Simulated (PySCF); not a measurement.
## B(py)H3: 4 charge schemes on one density

Species: B(py)H3, C5H8BN.
Z-matrix (Å and degrees, PBE0-D3(BJ)/def2-SVP geometry), rows numbered from 1:
```
B 
N   1  1.5999
C   2  1.3401  1  120.47
C   3  1.3876  2  122.02  1   177.22
C   4  1.3921  3  119.03  2     0.31
C   5  1.3929  4  118.60  3    -0.04
C   2  1.3404  1  120.18  3   177.76
H   3  1.0908  2  115.14  1    -2.84
H   4  1.0911  3  119.46  2   179.98
H   5  1.0921  4  120.71  3   179.74
H   6  1.0910  5  121.49  4   179.75
H   7  1.0912  2  115.17  1     2.84
H   1  1.2240  2  106.59  3    27.42
H   1  1.2285  2  105.39  3   -91.81
H   1  1.2243  2  106.54  3   149.27
```

Density: PBE0/pcSseg-1 (PySCF); schemes: Mulliken, IAO, Hirshfeld and ESP-fitted. The structure is a single PBE0-D3(BJ)/def2-SVP conformer in the gas phase; no vibrational or solvent corrections.

Problem. Give the atomic charges in each scheme.

Solution. In e:

| atom | environment | Mulliken | IAO | Hirshfeld | ESP-fitted |
| --- | --- | --- | --- | --- | --- |
| B1 | boron bonded to N and 3 H | -0.037 | -0.392 | -0.103 | -0.182 |
| N2 | nitrogen bonded to B and 2 C | -0.552 | -0.015 | +0.022 | +0.110 |
| C3 | carbon bonded to C, N and H | +0.261 | +0.007 | +0.061 | +0.056 |
| C4 | carbon bonded to 2 C and H | -0.191 | -0.158 | -0.035 | -0.251 |
| C5 | carbon bonded to 2 C and H | +0.007 | -0.108 | -0.015 | +0.007 |
| C6 | carbon bonded to 2 C and H | -0.190 | -0.158 | -0.035 | -0.255 |
| C7 | carbon bonded to C, N and H | +0.262 | +0.008 | +0.061 | +0.055 |
| H8 | hydrogen on C3 | +0.149 | +0.185 | +0.077 | +0.143 |
| H9 | hydrogen on C4 | +0.124 | +0.172 | +0.068 | +0.173 |
| H10 | hydrogen on C5 | +0.121 | +0.169 | +0.068 | +0.138 |
| H11 | hydrogen on C6 | +0.124 | +0.172 | +0.068 | +0.175 |
| H12 | hydrogen on C7 | +0.149 | +0.185 | +0.077 | +0.145 |
| H13 | hydrogen on B1 | -0.093 | -0.027 | -0.104 | -0.107 |
| H14 | hydrogen on B1 | -0.045 | -0.014 | -0.104 | -0.097 |
| H15 | hydrogen on B1 | -0.089 | -0.026 | -0.104 | -0.109 |

Mean size of the charges over all atoms: Mulliken 0.159 e, ESP-fitted 0.134 e, IAO 0.120 e, Hirshfeld 0.067 e. Each set sums to the total charge, 0, to within 0.001 e. The IAO scheme projects the occupied orbitals on a minimal set of polarised atomic orbitals and counts the electrons in each atom's part of it. The Hirshfeld scheme weights the molecular density at each point by an atom's share of the summed free-atom densities.

Lowest charge. The schemes don't all agree: Mulliken N2 (-0.552); IAO B1 (-0.392); Hirshfeld H13, H14 and H15 (-0.104); ESP-fitted C6 (-0.255).

Highest charge. The schemes don't all agree: Mulliken C7 (+0.262); IAO H8 and H12 (+0.185); Hirshfeld H8 and H12 (+0.077); ESP-fitted H11 (+0.175).

Problem. How closely do the schemes follow one another over all atoms?

Solution. Correlation coefficient and root-mean-square difference: IAO with ESP-fitted 0.83, 0.089 e; Hirshfeld with ESP-fitted 0.82, 0.099 e; IAO with Hirshfeld 0.72, 0.117 e; Mulliken with Hirshfeld 0.49, 0.180 e; Mulliken with IAO 0.44, 0.196 e; Mulliken with ESP-fitted 0.43, 0.193 e.

Problem. Sum the charges by element, for elements with more than one atom.

Solution. 
```csv
element,atoms,Mulliken,IAO,Hirshfeld,ESP-fitted
C,5,+0.149,-0.408,+0.037,-0.388
H,8,+0.440,+0.815,+0.045,+0.460
```

Problem. How many electrons does the IAO scheme count on C6?

Solution. Z − q = 6 − (-0.158) = 6.158.

The run behind these numbers computed NMR shieldings as well. Time: 60 s wall (with the writing of density and orbital grids); peak memory 0.91 GiB. Hardware: one thread of an AMD EPYC, no GPU, shared host with 64 logical CPUs at a one-minute load of 57.
